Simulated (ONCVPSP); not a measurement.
**Mg (Z = 12) ONCV: all-electron and pseudo phase curves**

```
Element                 : magnesium (Mg)
Generator               : ONCVPSP 4.0.1
Type                    : optimised norm-conserving Vanderbilt (ONCV)
Functional              : PBE
Relativity              : scalar-relativistic
Frozen core             : [Ne]
Valence charge          : 2
Reference configuration : 3s1.75 3p0.25
Partial waves           : 3s: rc 2.80 bohr, ncon 4, nbas 8, qcut 2.4 1/bohr, 2 projectors, debl 3.7 Ha; 3p: rc 3.05 bohr, ncon 4, nbas 7, qcut 2.4 1/bohr, 2 projectors, debl 1.9 Ha; d scattering state at 0.05 Ha: rc 3.00 bohr, ncon 3, nbas 7, qcut 3.5 1/bohr, 2 projectors, debl 1.2 Ha
Local potential         : polynomial inside 2.50 bohr (lpopt 2, dvloc0 1 Ha)
Core correction         : Teter function, fcfact 2.25, rcfact 1.45
```

The phase is arctan(r·R′/R) of the radial function R(r), unwrapped; energies in Ha, scanned from -2 to 5 Ha. A pole is an energy at which the radial function vanishes at the test radius. The pseudo phase is shifted by a multiple of π to meet the all-electron one at the reference energy, and phase errors are pseudo minus all-electron; the curves can meet again beyond the range given. Levels narrower than the energy grid can be missing from the lists of poles. Where the grid stepped over a known ghost or core level, its pole and its step of π were put in at the level’s energy.

For each channel, where are the poles, and over which energies does the pseudopotential scatter like the atom?

```json
{"channel": "s", "radius (bohr)": "2.85", "reference energy (Ha)": "-0.18", "poles, all-electron": "0.45, 3.42", "poles, pseudo": "0.43, 3.42", "unbroken range about the reference energy with phases within 0.05 rad": "below 0.9", "phase error 1 Ha above the reference energy (rad)": "-0.033"}
{"channel": "p", "radius (bohr)": "3.10", "reference energy (Ha)": "-0.06", "poles, all-electron": "-1.73, 0.60, 2.95", "poles, pseudo": "0.59, 2.92", "unbroken range about the reference energy with phases within 0.05 rad": "-1.7 to 3.8", "phase error 1 Ha above the reference energy (rad)": "-0.002"}
{"channel": "d", "radius (bohr)": "3.04", "reference energy (Ha)": "0.05", "poles, all-electron": "0.96, 3.03", "poles, pseudo": "0.96, 3.25", "unbroken range about the reference energy with phases within 0.05 rad": "below 1.7", "phase error 1 Ha above the reference energy (rad)": "+0.000"}
```

Phases in the s channel:

```tsv
E (Ha)	all-electron	pseudo
-1.98	1.330	1.328
-1.80	1.311	1.310
-1.62	1.288	1.286
-1.44	1.258	1.256
-1.26	1.218	1.215
-1.08	1.160	1.157
-0.90	1.069	1.065
-0.72	0.907	0.900
-0.54	0.556	0.547
-0.36	-0.211	-0.215
-0.18	-0.940	-0.940
0.00	-1.269	-1.271
0.18	-1.430	-1.435
0.36	-1.530	-1.539
0.54	-1.606	-1.621
0.72	-1.676	-1.701
0.90	-1.754	-1.798
1.08	-1.860	-1.949
1.26	-2.044	-2.267
1.44	-2.477	-3.085
1.62	-3.439	-3.945
1.80	-4.096	-4.280
1.98	-4.346	-4.427
2.16	-4.465	-4.509
2.34	-4.537	-4.562
2.52	-4.584	-4.600
2.70	-4.620	-4.630
2.88	-4.648	-4.654
3.06	-4.672	-4.675
3.24	-4.693	-4.694
3.42	-4.713	-4.713
3.60	-4.732	-4.732
3.78	-4.751	-4.753
3.96	-4.772	-4.779
4.14	-4.795	-4.816
4.32	-4.823	-4.884
4.50	-4.859	-5.098
4.68	-4.911	-7.022
4.86	-4.993	-7.656
```

The ONCVPSP run behind this took 2.8 s on one thread (processor not recorded).
